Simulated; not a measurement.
Au(CO)Br (AuCBrO). The state is a triplet with charge 0. Geometry r2SCAN-D4/def2-SVP, that of the neutral singlet; atoms count from 1.

```
atom   x (Å)   y (Å)   z (Å)
 Au1  -0.490  -0.408  -0.050
  C2   0.963   0.802   0.099
  O3   1.837   1.528   0.189
 Br4  -2.309  -1.922  -0.238
```

In the def2 sets Au takes a core potential; there is no spin–orbit coupling. At PBE0-D4/def2-TZVP a singlet of charge 0 lies 4.64 eV below the triplet at the same geometry.

Estimate the Mulliken populations from the PBE0/def2-TZVP orbitals of the program.


```csv
atom,charge (e),spin (α − β),d electrons
Au1,0.27,0.47,9.30
C2,-0.21,0.53,–
O3,-0.09,0.23,–
Br4,0.03,0.77,–
```
Mulliken values and Mayer orders depend strongly on the basis.

Where does the spin sit?

Summed by element: Au 0.47, C 0.53, O 0.23, Br 0.77, of 2 unpaired in all. Largest on single atoms: Br4 0.77, C2 0.53, Au1 0.47.

And the Mayer bond orders between bonded heavy atoms (over 0.3)?

Au1–C2 1.25 (1.90 Å); Au1–Br4 0.94 (2.37 Å); C2–O3 2.20 (1.14 Å).
